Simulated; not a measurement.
`CB[SiH](C)S` + HCl → `C[SiH](S)Cl` + `BC` at 298.15 K and 1 bar (cleavage of the Si–B bond).

Gas-phase electronic energies from the program, PBE0-D4/def2-TZVP geometries. CCSD(T)/CBS adds triple-zeta CCSD(T) − MP2 to the extrapolated MP2 energy (def2 sets, frozen cores). This one scheme is used for every species. Each species was taken in one conformer, which may not be the lowest. Close contacts that the SMILES don't draw, and that count in the energies: S···B 2.12 Å in `CB[SiH](C)S`.

```json
{"species": "`CB[SiH](C)S`", "CCSD(T)/CBS energy (Eh)": "-793.19472", "H − E (kJ/mol)": "302.1", "S (J/(mol·K))": "368.5"}
{"species": "HCl", "CCSD(T)/CBS energy (Eh)": "-460.38127", "H − E (kJ/mol)": "26.6", "S (J/(mol·K))": "186.8"}
{"species": "`C[SiH](S)Cl`", "CCSD(T)/CBS energy (Eh)": "-1187.79090", "H − E (kJ/mol)": "170.1", "S (J/(mol·K))": "341.6"}
{"species": "`BC`", "CCSD(T)/CBS energy (Eh)": "-65.83255", "H − E (kJ/mol)": "158.6", "S (J/(mol·K))": "247.5"}
```

H − E and S are ideal-gas, rigid-rotor, harmonic terms from PBE0-D4/def2-TZVP, for one conformer and one mirror image of each species. 1 Eh = 2625.50 kJ/mol, R = 8.31446 J/(mol·K).

By hand: ΔE, ΔH, ΔS and ΔG.

ΔE = (-1187.79090) + (-65.83255) − (-793.19472) − (-460.38127) = -0.04746 Eh = -124.6 kJ/mol. Δ(H − E) = 170.1 + 158.6 − 302.1 − 26.6 = 0.0, so ΔH = -124.6 kJ/mol. ΔS = 341.6 + 247.5 − 368.5 − 186.8 = 33.8 J/(mol·K). ΔG = -124.6 − 298.15 × (33.8)/1000 = -134.7 kJ/mol.

By hand: the equilibrium constant, and the temperature at which ΔG would vanish if ΔH and ΔS stayed fixed.

log₁₀ K = −ΔG/(RT ln 10) = 23.6. ΔH and −TΔS have one sign here, so there is no such temperature.

ΔH outweighs TΔS. A doubt of 5 kJ/mol in ΔE shifts log₁₀ K by 0.9 here. Other conformers and mirror images would add mixing entropy, several J/(mol·K) or more a flexible species. These are equilibria of isolated gas molecules and say nothing of rates. Largest T1 diagnostic: 0.011 (customary marks: 0.02 for closed shells, 0.045 for open ones).

Wall-clock times of runs on species here (2 to 14 atoms): PBE0-D4/def2-TZVP relaxation (4 runs), 0.65 to 43 s each; PBE0-D4/def2-TZVP vibrational analysis (4 runs), 1.5 s to 3.9 min each. They ran on 2 to 4 threads of Arm Neoverse V2 (where recorded). Some hosts were shared, so the times are rough. The program was a development build.
